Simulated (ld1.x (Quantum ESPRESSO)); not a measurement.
## Scattering properties, RRKJ potential for Lu (Z = 71)

| Property | Result |
| --- | --- |
| Element | Lu |
| Generator | ld1.x (Quantum ESPRESSO) 7.5 |
| Type | norm-conserving RRKJ (Kleinman–Bylander form) |
| Functional | PBE |
| Relativity | scalar-relativistic |
| Frozen core | [Kr] 4d10 |
| Valence charge | 25 |
| Reference configuration | 4f14 5s2 5p6 5d1 6s1.5 6p0.5 |
| Partial waves | 5p (bound): rc 2.00 bohr; 5d (bound): rc 2.15 bohr; 4f (bound): rc 0.60 bohr; 5s (bound): rc 1.60 bohr |
| Local potential | the s channel |
| Core correction | Bessel-smoothed model core inside 0.50 bohr |

Occupied shells without a wave of their own: 6p, 6s. They enter only through the test configuration that unscreens the potential, and ld1.x also counts them in the model core charge.

The phase is arctan(r·u′/u) with u = r·R(r), unwrapped; energies in Ry, scanned from -7 to 5 Ry. A pole is an energy at which the radial function vanishes at the test radius. The pseudo phase is shifted by a multiple of π to meet the all-electron one at the reference energy, and phase errors are pseudo minus all-electron; the curves can meet again beyond the range given. Levels narrower than the energy grid can be missing from the lists of poles.

| channel | radius (bohr) | reference energy (Ry) | poles, all-electron | poles, pseudo | unbroken range about the reference energy with phases within 0.05 rad | phase error 1 Ry above the reference energy (rad) |
| --- | --- | --- | --- | --- | --- | --- |
| s | 2.35 | -4.54 | -4.40, 4.72 | -4.40, 3.46 | below -0.8 | -0.002 |
| p | 2.35 | -2.38 | -2.00 | -2.00 | below 1.2 | -0.002 |
| d | 2.35 | -0.17 | 1.31 | 1.31 | the whole range | +0.000 |
| f | 2.35 | -0.76 | -0.72 | -0.72 | the whole range | -0.001 |

A Bessel basis up to 400 Ry misses an occupied level by 0.21 Ry, so cutoffs and ghosts were not judged. The potential misses its own reference levels by up to 0.4 eV. ld1.x takes every shell without a wave as core, so the model core holds the 6p, 6s electrons as well and exchange and correlation see them twice. This cancels in the reference configuration, but the file is broken for other ones, and its errors say nothing about a proper core correction.

Phases in the d channel:

```csv
E (Ry),all-electron,pseudo
-7.00,1.406,1.406
-6.48,1.399,1.399
-5.96,1.391,1.391
-5.44,1.381,1.381
-4.92,1.370,1.370
-4.40,1.357,1.357
-3.88,1.341,1.341
-3.36,1.320,1.320
-2.84,1.293,1.293
-2.32,1.253,1.253
-1.80,1.191,1.191
-1.28,1.076,1.076
-0.76,0.785,0.785
-0.24,-0.236,-0.236
0.28,-1.181,-1.181
0.80,-1.453,-1.453
1.32,-1.572,-1.572
1.84,-1.649,-1.648
2.36,-1.712,-1.712
2.88,-1.778,-1.777
3.40,-1.861,-1.861
3.92,-1.991,-1.991
4.44,-2.248,-2.249
4.96,-2.881,-2.887
```

Run time: the run behind this needed 4.2 s of wall time on one thread (processor not recorded).
